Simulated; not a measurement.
Gd+, configuration [Xe] 4f7 5d1 6s1 (the NIST ground configuration). Calculated with a radial shooting solver on a logarithmic mesh with Libxc functionals: scalar-relativistic Kohn-Sham, RPBE, spin-polarised, spherical densities, finite nucleus; open shells are filled with parallel spins first (spin-orbit coupling, left out, can overturn this in heavy ions); Fermi nuclear charge, rms radius 5.1569 fm.

X-ray form factor f0, the Fourier transform of the density (f0(0) = 63):

sin(theta)/lambda (1/angstrom)  f0 (electrons)
0.05                                    61.975
0.1                                     59.386
0.15                                    56.087
0.2                                     52.606
0.25                                    49.174
0.3                                     45.912
0.4                                     40.155
0.5                                     35.440
0.6                                     31.524
0.8                                     25.341
1                                       20.969
1.25                                    17.486
1.5                                     15.206
2                                       11.587

Cost: the calculation behind this took 0.29 s of wall time on one thread (processor not recorded).
